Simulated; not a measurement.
Nudged elastic band run: ClGaH₆Si

Input file:

```yaml
crystal:
  periodic: [false, false, false]
  atoms:
    - { symbol: Ga, position_ang: [-0.762881, -0.688857, -0.80196] }
    - { symbol: Si, position_ang: [0.572832, -0.485522, 1.190557] }
    - { symbol: H, position_ang: [-0.055205, -1.063509, -2.15311] }
    - { symbol: H, position_ang: [-2.329433, -0.699206, -0.741637] }
    - { symbol: H, position_ang: [0.564011, 2.195151, -1.119625] }
    - { symbol: Cl, position_ang: [-0.70916, 2.018592, -1.292883] }
    - { symbol: H, position_ang: [1.732534, 0.426412, 0.938782] }
    - { symbol: H, position_ang: [-0.163829, 0.085041, 2.352772] }
    - { symbol: H, position_ang: [1.151231, -1.788201, 1.627104] }
basis:
  gaussian: { orbitals: def2-mTZVP }
hamiltonian:
  xc: r2scanh
neb:
  order_check: false
  images: 5
  f_tol: 0.05
  max_iterations: 60
  final_atoms:
    - { symbol: Ga, position_ang: [-1.03399044, -0.05390469, -1.555492] }
    - { symbol: Si, position_ang: [0.88219834, -0.12089793, 1.35403595] }
    - { symbol: H, position_ang: [0.08754595, -0.8489444, -2.28138057] }
    - { symbol: H, position_ang: [-2.2361895, -0.59872335, -0.73381061] }
    - { symbol: H, position_ang: [0.12535394, 0.32610772, 0.13693647] }
    - { symbol: Cl, position_ang: [-1.13817592, 2.05355705, -2.0528042] }
    - { symbol: H, position_ang: [2.23761685, 0.46234222, 1.26181338] }
    - { symbol: H, position_ang: [0.14749265, 0.379557, 2.53535651] }
    - { symbol: H, position_ang: [0.92824812, -1.59919262, 1.33534508] }
  initial_path:
    images:
      - { positions_ang: [[-0.762881, -0.688857, -0.80196], [0.572832, -0.485522, 1.190557], [-0.055205, -1.063509, -2.15311], [-2.329433, -0.699206, -0.741637], [0.564011, 2.195151, -1.119625], [-0.70916, 2.018592, -1.292883], [1.732534, 0.426412, 0.938782], [-0.163829, 0.085041, 2.352772], [1.151231, -1.788201, 1.627104]] }
      - { positions_ang: [[-0.77544889, -0.59944919, -0.90719057], [0.6212327, -0.33031654, 1.16342403], [-0.03074593, -1.1269813, -2.15240309], [-2.31427065, -0.7254766, -0.7620924], [0.37465244, 1.82565721, -0.81887608], [-0.67259731, 2.06494688, -1.35664566], [1.86375647, 0.4119102, 1.01677493], [-0.08208135, 0.17423623, 2.36147296], [1.01560253, -1.6946259, 1.45553589]] }
      - { positions_ang: [[-0.78801679, -0.51004138, -1.01242114], [0.6696334, -0.17511108, 1.13629107], [-0.00628686, -1.1904536, -2.15169618], [-2.29910831, -0.75174719, -0.7825478], [0.18529388, 1.45616342, -0.51812717], [-0.63603462, 2.11130177, -1.42040832], [1.99497894, 0.39740841, 1.09476786], [-0.0003337, 0.26343146, 2.37017391], [0.87997406, -1.6010508, 1.28396777]] }
      - { positions_ang: [[-0.80058468, -0.42063356, -1.11765171], [0.71803409, -0.01990562, 1.1091581], [0.01817221, -1.2539259, -2.15098928], [-2.28394596, -0.77801779, -0.8030032], [-0.00406467, 1.08666963, -0.21737825], [-0.59947194, 2.15765665, -1.48417098], [2.12620141, 0.38290661, 1.17276079], [0.08141395, 0.35262668, 2.37887487], [0.74434559, -1.5074757, 1.11239966]] }
      - { positions_ang: [[-0.8783866, -0.29839061, -1.26359848], [0.77275551, -0.05356972, 1.19078405], [0.04129679, -1.11893207, -2.19445304], [-2.26802714, -0.71825298, -0.779939], [0.03907486, 0.83314899, -0.09927335], [-0.77903993, 2.12295678, -1.67371539], [2.16333989, 0.40938515, 1.20244499], [0.10344018, 0.36160346, 2.43103541], [0.80564643, -1.53804801, 1.1867148]] }
      - { positions_ang: [[-0.95618852, -0.17614765, -1.40954524], [0.82747692, -0.08723382, 1.27241], [0.06442137, -0.98393824, -2.23791681], [-2.25210832, -0.65848817, -0.75687481], [0.0822144, 0.57962836, 0.01883156], [-0.95860793, 2.08825692, -1.86325979], [2.20047837, 0.43586368, 1.23212919], [0.12546642, 0.37058023, 2.48319596], [0.86694728, -1.56862031, 1.26102994]] }
      - { positions_ang: [[-1.03399044, -0.05390469, -1.555492], [0.88219834, -0.12089793, 1.35403595], [0.08754595, -0.8489444, -2.28138057], [-2.2361895, -0.59872335, -0.73381061], [0.12535394, 0.32610772, 0.13693647], [-1.13817592, 2.05355705, -2.0528042], [2.23761685, 0.46234222, 1.26181338], [0.14749265, 0.379557, 2.53535651], [0.92824812, -1.59919262, 1.33534508]] }
```

Run as:

```bash
$ dft run input.yaml --threads 4 --pin off --max-ram 5120MiB --backend cpu --events-out ev --progress --plain --runs-dir out
```

Output, in part (warnings, iteration lines, the closing report on the highest movable image, with atoms numbered from 0):

```
NEB end point (image 0): max|allowed force component| = 1.434e-2 eV/Å (the criterion of neb.relax_end_points is 1.000e-2)
NEB end point (image 6): max|allowed force component| = 1.865e-2 eV/Å (the criterion of neb.relax_end_points is 1.000e-2)
NEB iter   1: max|band force component| = 3.280e0 eV/Å  barrier→ = 0.5731 eV  barrier← = 1.7920 eV  Δτ_max = 0.2000 Å  (166 SCF iters)
NEB iter   2: max|band force component| = 1.134e0 eV/Å  barrier→ = 0.4710 eV  barrier← = 1.6899 eV  Δτ_max = 0.1943 Å  (136 SCF iters)
NEB iter   3: max|band force component| = 6.322e-1 eV/Å  barrier→ = 0.5248 eV  barrier← = 1.7437 eV  Δτ_max = 0.2000 Å  (137 SCF iters)
NEB iter   4: max|band force component| = 1.299e0 eV/Å  barrier→ = 0.5256 eV  barrier← = 1.7444 eV  Δτ_max = 0.1006 Å  (127 SCF iters)
NEB iter   5: max|band force component| = 2.504e-1 eV/Å  barrier→ = 0.4149 eV  barrier← = 1.6338 eV  CI = image 3  Δτ_max = 0.0586 Å  (125 SCF iters)
NEB iter   6: max|band force component| = 7.908e-2 eV/Å  barrier→ = 0.4059 eV  barrier← = 1.6247 eV  CI = image 3  Δτ_max = 0.0424 Å  (123 SCF iters)
NEB iter   7: max|band force component| = 8.175e-2 eV/Å  barrier→ = 0.4022 eV  barrier← = 1.6211 eV  CI = image 3  Δτ_max = 0.0214 Å  (126 SCF iters)
NEB iter   8: max|band force component| = 3.365e-2 eV/Å  barrier→ = 0.4023 eV  barrier← = 1.6211 eV  CI = image 3  Δτ_max = 0.0000 Å  (238 SCF iters)
Total energy: -72872.95886950 eV, -2678.0318433886 hartree
Atom 0 at    -0.752808    -0.454011    -1.025217 Å, force     0.003814    -0.031020     0.024277 eV/Å
Atom 1 at     0.652170    -0.164386     1.067350 Å, force    -0.008355    -0.014291    -0.014331 eV/Å
Atom 2 at     0.083518    -1.077902    -2.173569 Å, force    -0.001723     0.018042     0.005088 eV/Å
Atom 3 at    -2.238728    -0.640612    -0.616693 Å, force     0.007552     0.006968    -0.014321 eV/Å
Atom 4 at     0.030156     1.142549    -0.328334 Å, force    -0.019541     0.005826    -0.030564 eV/Å
Atom 5 at    -0.534688     2.019700    -1.423280 Å, force     0.013702    -0.003190     0.030994 eV/Å
Atom 6 at     1.998931     0.460821     1.010928 Å, force     0.000962     0.001349    -0.004479 eV/Å
Atom 7 at    -0.085206     0.348544     2.249060 Å, force     0.004420     0.013930    -0.001950 eV/Å
Atom 8 at     0.846755    -1.634801     1.239754 Å, force    -0.000831     0.002386     0.005286 eV/Å
Dipole moment:     0.051844    -0.196296     0.129753 e Å
```

The forces met the threshold. A vibrational analysis at the climbing image gives one clearly imaginary mode, 610i cm⁻¹: a first-order saddle point. The orbitals stay closed-shell, which can raise the energy where a bond breaks towards radicals; this wasn't checked here.

Final band (atoms are numbered from 1 in the order of the input):

```
image  path coordinate (Å)  energy (kcal/mol)  Ga1–Si2 (Å)  H5–Cl6 (Å)  Ga1–Cl6 (Å)
    0                 0.00                0.0         2.41        1.30         2.75
    1                 0.66                0.4         2.41        1.30         2.74
    2                 1.31                4.4         2.43        1.31         2.73
    3                 1.97                9.3         2.54        1.51         2.52
    4                 2.59              -11.1         2.82        2.10         2.28
    5                 3.21              -26.6         3.17        2.66         2.18
    6                 3.83              -28.1         3.48        3.06         2.17
```

Run time: 2.7 min on 4 threads of Arm Neoverse N1, on a shared host, peak memory 0.25 GiB.
